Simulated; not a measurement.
```yaml
crystal:
  periodic: [false, false, false]
  atoms:
    - {symbol: Cr, position_ang: [0.827512, 0.989207, 1.888484]}
    - {symbol: Cr, position_ang: [-0.301401, -0.824122, 0.245672]}
    - {symbol: Cr, position_ang: [-0.517234, 1.693997, -0.226273]}
    - {symbol: N, position_ang: [1.021793, -0.659260, 1.313898]}
    - {symbol: N, position_ang: [-0.367314, -1.178392, -1.683606]}
    - {symbol: N, position_ang: [-0.663356, -0.021431, -1.538176]}
basis:
  gaussian: {orbitals: def2-SVP, initial_orbitals: start.molden}
total_charge: 1
correlation: {method: ccsd_t}
scf: {omitted_lower_state_checks: [starts]}
output: {orbitals: {seedname: orbitals}}
```

The file start.molden holds the orbitals of an earlier run on this structure, at another level or in another basis.

```sh
$ dft run in.yaml --threads 4 --pin off --events-out ev --progress --plain --max-ram 4787MiB
```

Output, abridged:

```
Functional definition: HF
1489 factors; integrals over basis functions are off by at most 9.8e-4 eV
mean field evaluation 1: about -89570.1900 eV, gradient 3.0e1 eV
mean field evaluation 2: about -89575.5483 eV, gradient 6.4e0 eV
mean field evaluation 4: about -89576.5731 eV, gradient 2.6e0 eV
mean field evaluation 8: about -89577.8556 eV, gradient 2.9e-1 eV
mean field evaluation 16: about -89577.8781 eV, gradient 6.6e-4 eV
mean field evaluation 32: about -89566.1523 eV, gradient 3.0e1 eV
mean field evaluation 64: about -89572.8128 eV, gradient 8.8e0 eV
mean field -89577.87811397 eV, -3291.9263026217 hartree, gradient 2.9e-6 eV, S^2 0.000000; 0 other end points of the search recorded, 0 dependent functions left out; unrestricted orbitals would lower it
mean field evaluation 96: about -89583.5069 eV, gradient 6.0e0 eV
mean field evaluation 128: about -89568.7043 eV, gradient 1.9e1 eV
mean field evaluation 160: about -89576.6893 eV, gradient 7.4e-1 eV
mean field evaluation 192: about -89584.8489 eV, gradient 5.1e-1 eV
mean field evaluation 224: about -89584.3653 eV, gradient 5.7e0 eV
mean field evaluation 256: about -89585.4833 eV, gradient 1.6e0 eV
unrestricted determinant -89585.54606873 eV, -3292.2080947616 hartree, S^2 6.7163
18 core orbitals not correlated: weight in the atoms' cores, before any rotation towards them, 1.000 or more for the frozen orbitals, at most 0.000 for the correlated occupied ones
reference -89577.87811397 eV, -3291.9263026217 hartree; 28, 28 occupied and 89, 89 virtual orbitals, 1489 factors
second order -39.01549912 eV of doubles, -0.00000000 eV of singles
cycle   1  -35.50788005 eV  change     3.5e0 eV  update   4.0e-1
cycle   2  -38.46438521 eV  change    -3.0e0 eV  update   2.3e-1
cycle   3  -39.35946283 eV  change   -9.0e-1 eV  update   1.4e-1
cycle   4  -39.82337216 eV  change   -4.6e-1 eV  update   9.2e-2
cycle   5  -39.97918848 eV  change   -1.6e-1 eV  update   5.7e-2
[...]
cycle 277  -40.62144664 eV  change   -7.2e-2 eV  update   4.7e-2
cycle 278  -40.58675731 eV  change    3.5e-2 eV  update   2.9e-2
cycle 279  -40.51436449 eV  change    7.2e-2 eV  update   2.5e-2
cycle 280  -40.44814233 eV  change    6.6e-2 eV  update   3.7e-2
cycle 281  -40.47376924 eV  change   -2.6e-2 eV  update   5.4e-2
cycle 282  -40.45068613 eV  change    2.3e-2 eV  update   5.2e-2
cycle 283  -40.46382879 eV  change   -1.3e-2 eV  update   6.1e-2
cycle 284  -40.46171693 eV  change    2.1e-3 eV  update   6.3e-2
cycle 285  -40.45011508 eV  change    1.2e-2 eV  update   6.4e-2
cycle 286  -40.28640027 eV  change    1.6e-1 eV  update   6.6e-2
cycle 287  -40.43940895 eV  change   -1.5e-1 eV  update   9.9e-2
cycle 288  -40.49861934 eV  change   -5.9e-2 eV  update   7.5e-2
cycle 289  -40.46761610 eV  change    3.1e-2 eV  update   6.2e-2
cycle 290  -40.39764109 eV  change    7.0e-2 eV  update   6.8e-2
cycle 291  -40.26500665 eV  change    1.3e-1 eV  update   7.7e-2
cycle 292  -40.10200533 eV  change    1.6e-1 eV  update   1.0e-1
cycle 293  -40.12312693 eV  change   -2.1e-2 eV  update   1.4e-1
cycle 294  -39.96925890 eV  change    1.5e-1 eV  update   1.4e-1
cycle 295  -40.43743297 eV  change   -4.7e-1 eV  update   1.7e-1
cycle 296  -40.59210482 eV  change   -1.5e-1 eV  update   7.3e-2
cycle 297  -40.61065745 eV  change   -1.9e-2 eV  update   2.8e-2
cycle 298  -40.68004953 eV  change   -6.9e-2 eV  update   2.1e-2
cycle 299  -40.68441408 eV  change   -4.4e-3 eV  update   2.0e-2
Error: not converged in 300 cycles: update norm 2.885e-2, energy change -2.022e-2 eV, smallest ratio of the change in the update to the step in singles and doubles: 1.3e-2
```

(1) Can the result of this run be used?

Answers

(1) No. The calculation stopped without meeting its thresholds.

Time and hardware: the CCSD(T)/def2-SVP single point behind this (6 atoms in its input) lasted 6.9 min of wall time on 4 threads of Intel Xeon Platinum 8581C. The host was shared with other jobs. The program was a development build.
